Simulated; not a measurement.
Values are calculated unless marked as measured or tabulated.
All-electron atom: Ds in [Hg] 5f14 6p5 6d9 7s1 7p1 (a chosen configuration; the ground configuration is not known). Code: a radial shooting solver on a logarithmic mesh with Libxc functionals. Model: scalar-relativistic Kohn-Sham, LDA (Slater exchange, Perdew-Wang correlation), spin-polarised, spherical densities, finite nucleus; open shells are filled with parallel spins first (spin-orbit coupling, left out, can overturn this in heavy ions); Fermi nuclear charge, rms radius 6.05 fm (estimated from 0.836 A^(1/3) + 0.57 fm).

Normalised radial functions P(r) = r R(r), r in bohr:

| r | 6d up | 7p up |
|---|---|---|
| 0.001053 | 0.0000 | 0.0015 |
| 0.001236 | 0.0000 | 0.0019 |
| 0.001462 | 0.0001 | 0.0024 |
| 0.001729 | 0.0001 | 0.0031 |
| 0.002029 | 0.0002 | 0.0039 |
| 0.0024 | 0.0002 | 0.0050 |
| 0.002839 | 0.0004 | 0.0064 |
| 0.003359 | 0.0006 | 0.0082 |
| 0.003941 | 0.0008 | 0.0103 |
| 0.004662 | 0.0013 | 0.0130 |
| 0.005515 | 0.0020 | 0.0163 |
| 0.006472 | 0.0029 | 0.0201 |
| 0.007656 | 0.0045 | 0.0247 |
| 0.009057 | 0.0067 | 0.0300 |
| 0.01071 | 0.0101 | 0.0359 |
| 0.01257 | 0.0147 | 0.0417 |
| 0.01487 | 0.0216 | 0.0477 |
| 0.01759 | 0.0313 | 0.0526 |
| 0.02065 | 0.0439 | 0.0555 |
| 0.02442 | 0.0614 | 0.0551 |
| 0.02889 | 0.0837 | 0.0499 |
| 0.03418 | 0.1107 | 0.0385 |
| 0.04011 | 0.1395 | 0.0211 |
| 0.04744 | 0.1698 | -0.0032 |
| 0.05612 | 0.1945 | -0.0309 |
| 0.06586 | 0.2051 | -0.0557 |
| 0.07791 | 0.1933 | -0.0727 |
| 0.09216 | 0.1489 | -0.0725 |
| 0.109 | 0.0681 | -0.0498 |
| 0.1279 | -0.0364 | -0.0083 |
| 0.1513 | -0.1549 | 0.0453 |
| 0.179 | -0.2480 | 0.0896 |
| 0.2101 | -0.2767 | 0.1022 |
| 0.2485 | -0.2162 | 0.0709 |
| 0.294 | -0.0633 | -0.0009 |
| 0.3478 | 0.1421 | -0.0852 |
| 0.4081 | 0.3194 | -0.1385 |
| 0.4828 | 0.4091 | -0.1327 |
| 0.5711 | 0.3497 | -0.0564 |
| 0.6702 | 0.1568 | 0.0568 |
| 0.7928 | -0.1363 | 0.1700 |
| 0.9378 | -0.4417 | 0.2290 |
| 1.109 | -0.6837 | 0.2058 |
| 1.302 | -0.8128 | 0.1093 |
| 1.54 | -0.8343 | -0.0448 |
| 1.822 | -0.7609 | -0.2159 |
| 2.138 | -0.6365 | -0.3625 |
| 2.529 | -0.4843 | -0.4752 |
| 2.992 | -0.3383 | -0.5334 |
| 3.539 | -0.2163 | -0.5359 |
| 4.153 | -0.1292 | -0.4937 |
| 4.912 | -0.0676 | -0.4159 |
| 5.811 | -0.0312 | -0.3203 |
| 6.819 | -0.0131 | -0.2282 |
| 8.067 | -0.0044 | -0.1437 |
| 9.543 | -0.0012 | -0.0800 |
| 11.29 | -0.0003 | -0.0388 |
| 13.25 | 0.0000 | -0.0168 |
| 15.67 | 0.0000 | -0.0059 |

6d up: eigenvalue -10.278 eV, 3 radial nodes at r = 0.121, 0.310, 0.736 bohr, <r> = 1.82 bohr, 90 % of the charge inside 2.77 bohr. 7p up: eigenvalue -2.557 eV, 5 radial nodes at r = 0.0465, 0.131, 0.293, 0.621, 1.47 bohr, <r> = 4.13 bohr, 90 % of the charge inside 6.31 bohr.

The calculation behind this took 0.36 s of wall time on one thread (processor not recorded).
